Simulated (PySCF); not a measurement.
# Correlation energy of Rn(3+) (radon, charge +3)

[Xe] 4f14 5d10 6s2 6p3, high-spin 4S determinant. Computed with PySCF 2.14 in aug-cc-pVQZ-DK3, with the spin-free X2C one-electron Hamiltonian (Gaussian nucleus). Frozen: [Xe] 4f14 5d10; 5 electrons correlated.

```tsv
level	correlation energy (mhartree)
CCSD	-68.13
(T)	-1.48
CCSD(T)	-69.61
```

Diagnostics: T1 = 0.0020, D1 = 0.0044, largest double amplitude 0.036.

Task: Is a single reference adequate?

Result: Yes, within this model without spin-orbit coupling: T1 lies below 0.03 and no double amplitude reaches 0.07.

Spin-orbit coupling is strong in this species, so the high-spin LS determinant is a model state.
